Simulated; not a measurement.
Dy4+, 62 electrons, occupied as [Kr] 4d10 4f8 5s1.5 5p6 5d0.5 (fractional occupations, a model configuration).

All-electron calculation, Dirac Kohn-Sham, PBE, spin-unpolarised, spherical densities, finite nucleus; open shells fill j = l - 1/2 first; Fermi nuclear charge, rms radius 5.2218 fm. Program: a radial shooting solver on a logarithmic mesh with Libxc functionals.

Energy parts (hartree):
| part | energy |
|---|---|
| total | -12162.9513 |
| kinetic | 13340.2820 |
| electron-nucleus | -29865.7605 |
| Hartree | 4624.9791 |
| exchange-correlation | -262.4518 |

Orbitals (lengths in bohr, moments of r in powers of bohr; r(max) is where P^2 peaks):
\begin{tabular}{lrrrr}
orbital & occ. & eigenvalue (hartree) & r(max) & <r^4> \\ \hline
1s1/2 & 2 & -1971.446 & 0.01337 & 9.920e-07 \\
2s1/2 & 2 & -329.8483 & 0.07621 & 0.0001554 \\
2p1/2 & 2 & -313.8234 & 0.05740 & 0.00009559 \\
2p3/2 & 4 & -284.4202 & 0.06343 & 0.0001279 \\
3s1/2 & 2 & -75.07444 & 0.2157 & 0.005961 \\
3p1/2 & 2 & -68.07872 & 0.2031 & 0.005384 \\
3p3/2 & 4 & -61.97405 & 0.2157 & 0.006691 \\
3d3/2 & 4 & -49.94025 & 0.1709 & 0.004773 \\
3d5/2 & 6 & -48.60776 & 0.1744 & 0.005104 \\
4s1/2 & 2 & -16.51545 & 0.4941 & 0.1447 \\
4p1/2 & 2 & -13.75111 & 0.4972 & 0.1630 \\
4p3/2 & 4 & -12.37627 & 0.5239 & 0.2021 \\
4d3/2 & 4 & -7.81667 & 0.5284 & 0.2795 \\
4d5/2 & 6 & -7.56561 & 0.5370 & 0.2994 \\
5s1/2 & 1.5 & -3.54422 & 1.132 & 4.337 \\
5p1/2 & 2 & -2.74069 & 1.219 & 6.506 \\
5p3/2 & 4 & -2.52947 & 1.290 & 8.123 \\
4f5/2 & 6 & -2.10406 & 0.5261 & 1.196 \\
4f7/2 & 2 & -2.06668 & 0.5307 & 1.257 \\
5d3/2 & 0.5 & -1.43292 & 1.603 & 25.08 \\
5d5/2 & 0 & -1.40880 & 1.631 & 26.66 \\
\end{tabular}

The highest occupied level is 5d3/2 at -38.992 eV. Summed over all electrons, <r^2> = 32.01 bohr^2, which gives a Langevin (diamagnetic) susceptibility term of -25.4 x 10^-6 cm^3/mol. The density falls to 0.001 e/bohr^3 at r = 3.15 bohr. The electron density at the nucleus is 7.401e+05 e/bohr^3.

Run on one thread of a shared host, so times are rough (Arm Neoverse N1): 0.21 s of CPU time, 0.22 s wall, 14 iterations on 2189 mesh points.
